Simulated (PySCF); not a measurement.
Isomers of C2H4BN. All species are isolated molecules in the gas phase. One relaxed conformer stands for each flexible species; it need not be the lowest. Strings in code marks are SMILES.

Quantity: vertical ionisation energy (energy after one electron is removed minus that of the parent at the parent's geometry), in eV.

A: `[H]/B=C/N=C`
B: `BNC#C`
C: `B=NC=C`

Rank these by vertical ionisation energy (energy after one electron is removed minus that of the parent at the parent's geometry) (lowest first), as CAM-B3LYP-D3(BJ)/def2-TZVP (PySCF) gives it.

A (8.60 eV), C (9.05 eV), B (9.61 eV)
